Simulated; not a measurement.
Reactions of ClFGeH2S, SMILES `[F][GeH]([SH])[Cl]`.

Isolated molecules relaxed with PBE0-D4/def2-TZVP; ΔE leaves out vibrations. CCSD(T)/CBS is the MP2 limit (def2-TZVPP, def2-QZVPP) plus CCSD(T) − MP2 in def2-TZVPP, frozen cores. This one scheme is used for every species, atoms too. DFT in def2-TZVPP. Open shells (•) are unrestricted, without spin–orbit coupling. Spin–orbit coupling would lower the free atoms: a little for Cl, F, S; clearly for Ge. For Br, Ge, K outer-core shells are correlated without core-valence functions, so the limit isn't a true one: a few kJ/mol of doubt a bond, and 10 to 20 or more in all where bonds break to atoms. Scalar relativity is left out up to krypton. Each species was taken in one conformer, which may not be the lowest.

| reaction | HF/CBS(def2) (kcal/mol) | B2PLYP (kcal/mol) | PBE0-D4 (kcal/mol) |
| --- | --- | --- | --- |
| `[F][GeH]([SH])[Cl]` + `C[O][K]` → `C[O][GeH]([F])[SH]` + `[Cl][K]` | -34.4 | -27.5 | -26.9 |
| `[F][GeH]([SH])[Cl]` + H₂ → `[SH][GeH2][Cl]` + H–F | 10.0 | 11.2 | 9.2 |
| `[F][GeH]([SH])[Cl]` + H₂ → `[F][GeH2][SH]` + HCl | 10.8 | 13.1 | 13.5 |
| `[F][GeH]([SH])[Cl]` + `C=NCO` → `C=[N][GeH]([F])[Cl]` + `OCS` | 12.7 | 12.5 | 13.8 |
| `[F][GeH]([SH])[Cl]` → HCl + `[F][Ge][SH]` | 29.7 | 25.8 | 29.4 |
| `[F][GeH]([SH])[Cl]` + H₂O → `[OH][GeH]([F])[SH]` + HCl | 7.2 | 7.1 | 9.0 |
| `[F][GeH]([SH])[Cl]` → Cl• + F• + Ge• + 2 H• + S• | 300.5 | 420.4 | 425.6 |
| `[F][GeH]([SH])[Cl]` + `[CH3]`• → `[F][Ge]([SH])[Cl]`• + CH₄ | -16.9 | -28.1 | -28.6 |
| `[F][GeH]([SH])[Cl]` + NH₃ → `[NH2][GeH]([F])[Cl]` + H₂S | 4.3 | 6.1 | 7.8 |
| `[F][GeH]([SH])[Cl]` + `ClC(Br)Br` → `[F][Ge]([SH])([Cl])[Cl]` + `BrCBr` | -41.7 | -37.2 | -36.7 |

(1) Give the CCSD(T)/CBS values in the same order. (Best estimate.)

Largest T1 diagnostic: 0.015, for `[F][Ge][SH]`.

Results:

(1) The program gave: -28.4, 9.5, 13.3, 12.0, 27.5, 7.9, 431.3, -24.9, 6.2, -36.2 kcal/mol.

Wall times of runs on species here (2 to 10 atoms): PBE0-D4/def2-TZVPP single point (24 runs), 0.05 to 7 s each on 2 to 4 threads; PBE0-D4/def2-TZVP relaxation (24 runs), 0.15 s to 1.8 min each on 2 to 4 threads, plus one NVIDIA H100 GPU for one of the runs; CCSD(T)/def2-TZVPP single point (24 runs), 0.1 s to 2.7 min each on 2 to 4 threads, plus one NVIDIA H100 GPU for 2 of the runs; PBE0-D4/def2-TZVP vibrational analysis (23 runs), 0.15 s to 4.4 min each on 2 to 4 threads. They ran on various AMD EPYC, Arm Neoverse and Intel Xeon processors (where recorded). Some hosts and some GPUs were shared, and the program was a development build.
